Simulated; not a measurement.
Harmonic frequencies (cm⁻¹) at PBE0-D4/def2-TZVP from the program: 17, 51, 137, 160, 394, 484, 511, 656, 733, 1165, 1419, 1422, 3003, 3075, 3098.

Question: Which molecule is it?
A. `[CH3][Sc]([Cl])[Cl]`
B. `[OH][Sc]([OH])[Cl]`
C. `[F][Sc]([F])[O][SiH3]`
D. `[CH3][Sc]([F])[F]`

Answer: D.

Wall times of runs on species here: PBE0-D4/def2-TZVP vibrational analysis (4 runs), 57 s to 1.9 min each. They ran on 2 to 4 threads of Arm Neoverse V2 (where recorded). Some shared hosts; development build.
